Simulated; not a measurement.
The geometry has C5v symmetry (within 0.05 Å) and had no frequency check at the DFT level, so a distortion to lower symmetry isn't ruled out.

Cartesian coordinates (Å):
```xyz
24

Al    -1.0318     1.6592     0.9341
B      0.5861     1.5588    -0.4618
B     -0.5232    -1.5777     0.4071
B      1.0402    -0.9327     0.9882
B     -1.0305     0.8920    -1.0628
B      0.9214     0.8296     1.2040
B     -0.4880    -0.2882     1.6328
B      0.8165    -1.3131    -0.7392
B     -0.8474    -0.8724    -1.2039
B      0.5156     0.2084    -1.6184
B      1.6822     0.1711    -0.2637
B     -1.6944    -0.2496     0.2317
H     -1.7991     2.8935     1.6288
H      1.0481     2.6301    -0.8301
H     -0.8910    -2.7046     0.6929
H      1.7830    -1.6014     1.6868
H     -1.7409     1.4795    -1.8670
H      1.6266     1.3719     2.0439
H     -0.8050    -0.5565     2.7836
H      1.3968    -2.2465    -1.2646
H     -1.4455    -1.4983    -2.0626
H      0.8857     0.3504    -2.7716
H      2.8810     0.2866    -0.4543
H     -2.8865    -0.4900     0.3664
```
Charge -2, spin multiplicity 1.

Level of theory: frozen-core CCSD(T)/def2-SVPD // PBE0-D3(BJ)/def2-SVP.

```yaml
HF energy: -520.22899 Ha
MP2 correlation energy: -1.25413 Ha
```

### Question
Estimate the CCSD correlation energy, the (T) correction, the total energy and the T1 diagnostic.

### Answer

```
Item                            Result
-----------------------  -------------
CCSD correlation energy    -1.30915 Ha
(T) correction             -0.07249 Ha
CCSD(T) total energy     -521.61063 Ha
T1 diagnostic                    0.011
```
